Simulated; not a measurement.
Isomer energy: PBE against B3LYP (VWN5) for 16 period-3 main-group species (kcal/mol; each level at its own relaxed geometries; where no basis is named, def2-TZVP; DFT functionals carry a dispersion term only where D3 is named).

```csv
species,quantity,PBE,B3LYP (VWN5),PBE − B3LYP (VWN5)
"C2H3FSi, singlet","C[Si]#CF (Cs) above bonds 1 C–C, 3 C–H, 1 C–Si, 1 F–Si (Cs)",78.2,88.5,-10.3
"C2H6Al2 (SMILES C=[C]([AlH2])[AlH2]), singlet",[AlH2][Al]1[CH2][CH2]1 (C2v) above [CH2][C]([AlH2])[AlH2] (C2v),3.6,13.5,-9.9
"C2H6AlN, singlet","bonds 2 Al–C, 1 Al–H, 1 Al–N, 1 C–C, 3 C–H, 1 C–N, 2 H–N (C1) above C=C[NH][AlH2] (Cs)",33.1,41.1,-8.0
"CH8Si3, singlet",C[Si](=[SiH2])[SiH3] (C1) above [SiH2]=C([SiH3])[SiH3] (C2v),-4.8,2.2,-7.0
"H6O2Si2, singlet",O[SiH](O)[SiH3] (Cs) above O[SiH2]O[SiH3] (C1),22.3,28.8,-6.5
"Al2H4O3, singlet",[OH][AlH][Al]([OH])[OH] (Cs) above [OH][AlH][O][AlH][OH] (C1),32.8,38.9,-6.1
"C2H5FSi (SMILES C=C(F)[SiH3]), singlet",CC(F)=[SiH2] (Cs) above C=C(F)[SiH3] (Cs),18.0,22.2,-4.2
"C5H10Si, singlet",C#[Si]CCCC (C1) above C[SiH]1CC=CC1 (Cs),82.1,84.9,-2.8
"CH5FSi2, singlet",C[SiH2][Si]F (C1) above F[SiH2]C=[SiH2] (C1),2.5,5.1,-2.6
"C2H4AlN, singlet","[CH2][C](N)=[Al] (C1) above bonds 2 Al–C, 1 Al–H, 1 Al–N, 1 C–C, 3 C–H, 1 C–N (Cs)",6.6,7.6,-1.1
"F2H2Si3, singlet",F[Si]1=[SiH][Si@H]1F (C1) above F[Si]1(F)[SiH]=[SiH]1 (C2v),5.0,5.6,-0.6
"C3H7Al (SMILES C=[CH][AlH][CH3]), singlet",C[CH][CH][AlH2] (Cs) above [CH2][CH][AlH][CH3] (Cs),7.2,7.7,-0.5
"CH4F2Si2, singlet",F/[SiH]=C\[SiH2]F (C1) above F[SiH](F)C=[SiH2] (C1),7.7,8.2,-0.4
"H8O2Si3 (SMILES O[SiH2][Si@H](O)[SiH3]), singlet","bonds 2 H–O, 6 H–Si, 3 O–Si, 1 Si–Si (C1) above O[SiH2][Si@H](O)[SiH3] (C1)",25.8,24.3,+1.5
"CH6Si2, singlet",C=[SiH][SiH3] (Cs) above C1[SiH2][SiH2]1 (C2v),10.0,7.3,+2.8
"C2H6OSi2 (SMILES C1=C[SiH2][SiH2]O1), singlet",C#C[SiH2][SiH2]O (C1) above C1=C[SiH2][SiH2]O1 (Cs),23.6,17.7,+5.9
```

Over these rows PBE lies above B3LYP (VWN5) in 3 and below it in 13. Mean signed difference -3.11 kcal/mol (median -2.69), mean absolute 4.39 kcal/mol. Range: -10.3 (C2H3FSi, singlet) to +5.9 (C2H6OSi2 (SMILES C1=C[SiH2][SiH2]O1), singlet); nearest: CH4F2Si2, singlet.

Energies are electronic, between relaxed structures, without zero-point terms. B3LYP (VWN5) is itself an approximate functional, so these are differences between two approximations. How the rows were picked: each rests on the lowest structure that B3LYP (VWN5) found for a species, and only if it has the bonds drawn (isomer and cluster sets apart). 98 such values of this class stand on points that pass the checks (modes over 15 cm⁻¹, clear bonding, no singlet with degenerate open orbitals and, where defined, T1 under 0.022 for singlets or 0.03 for open shells and <S²> within 0.1 of the pure value); species with a large T1 in CCSD(T) are not taken. For 78 of them PBE reaches like points (same bonds, angles within 12°, torsions within 30°, angle sums at three-coordinate atoms within 8°) that pass too; the other 20 are left out, so the spread may be understated. These 16, one a species, are a random draw from those not tabulated elsewhere. Differences are taken before rounding.

C2H6Al2 (SMILES C=[C]([AlH2])[AlH2]), singlet, C2H4AlN, singlet, C3H7Al (SMILES C=[CH][AlH][CH3]), singlet: The multiplicity was held at 1; other spin states were not compared, and one may lie lower.
